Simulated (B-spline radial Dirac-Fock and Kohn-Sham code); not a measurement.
**Pa³⁺: non-radiative channels of the 4d3/2 vacancy**

System: Pa³⁺, 1s2 2s2 2p6 3s2 3p6 3d10 4s2 4p6 4d10 4f14 5s2 5p6 5d10 5f2 6s2 6p6, inside a Watson sphere of charge -3 and radius 2 Å (a model of the Madelung potential; inside it an electron's potential energy is raised by 21.6 eV).

Calculated with a B-spline atomic structure program, using independent-particle rates on relativistic LDA orbitals of the hole state (multipoles up to L = 3, Coulomb Auger matrix elements, transition energies from Dirac-Fock). Kinetic energies are configuration averages from the vacuum level; the two-hole energies are estimated from single-hole states.

```
transition  kinetic energy (eV)  width (meV)  share (%)
   N4-N6O1                37.96          774       12.7
   N4-N6O2                103.5          664       10.9
   N4-N6O3                155.0          830       13.6
   N4-N6O4                254.8          801       13.1
   N4-N6O5                262.5          840       13.7
   N4-N7O4                264.5          864       14.1
   N4-N6P1                314.1          150        2.5
   N4-N6P2                336.0          113        1.8
   N4-N6P3                345.8          130        2.1
   N4-O4O5                532.3          135        2.2
```

Coster-Kronig rates are the weakest part of this model and often come out 1.5 to 2.5 times too large. The listed channels hold 87 % of the non-radiative rate. Summed by principal shells, of 6.11 eV in all: NNO 82.9 %, NOO 9.1 %, NNP 7.2 %, NOP 0.9 %.
